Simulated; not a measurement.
Reactions of BH7SSi2 (`[SiH3][SiH2]BS`).

Computed with an electronic-structure code on PBE0-D4/def2-TZVP structures; ΔE is electronic, products minus reactants. CCSD(T)/CBS is the MP2 limit (def2-TZVPP, def2-QZVPP) plus CCSD(T) − MP2 in def2-TZVPP, frozen cores. This one scheme is used for every species. One conformer a species, not always the lowest. Close contacts that the SMILES don't draw, and that count in the energies: S···B 2.18 Å in `[SiH3][SiH2]BC=S`.

Task: Order these by ΔE at CCSD(T)/CBS, lowest first. (An estimate is asked.)
A. `[SiH3][SiH2]BS` + CH₃OH → `COB[SiH2][SiH3]` + H₂S
B. `[SiH3][SiH2]BS` + H–F → `FBS` + `[SiH3][SiH3]`
C. `[SiH3][SiH2]BS` + `BS` → `BSBS` + `[SiH3][SiH3]`
D. `[SiH3][SiH2]BS` + `O[SiH2]O` → `O[SiH2]O[SiH2][SiH3]` + `BS`
E. `[SiH3][SiH2]BS` + `BC` → `BCBS` + `[SiH3][SiH3]`
F. `[SiH3][SiH2]BS` + SiH₄ → `[SiH3][SiH2][SiH3]` + `BS`
G. `[SiH3][SiH2]BS` + `C=S` → `[SiH3][SiH2]BC=S` + H₂S
H. `[SiH3][SiH2]BS` + `[CH3][AlH2]` → `[CH3][AlH][BH]S` + `[SiH3][SiH3]`

Result: B (-125.2 kJ/mol), D (-98.4 kJ/mol), C (-57.1 kJ/mol), A (-40.1 kJ/mol), E (-20.8 kJ/mol), F (-10.5 kJ/mol), H (+16.9 kJ/mol), G (+64.3 kJ/mol).

Largest T1 diagnostic: 0.020, for `[SiH3][SiH2]BC=S`.

Wall times of runs on species here (2 to 14 atoms): PBE0-D4/def2-TZVPP single point (19 runs), 0.15 to 9.6 s each; PBE0-D4/def2-TZVP vibrational analysis (15 runs), 1.2 s to 5.5 min each. They ran on 2 to 4 threads of various AMD EPYC, Arm Neoverse and Intel Xeon processors (where recorded). Some hosts were shared, so the times are rough. The program was a development build.
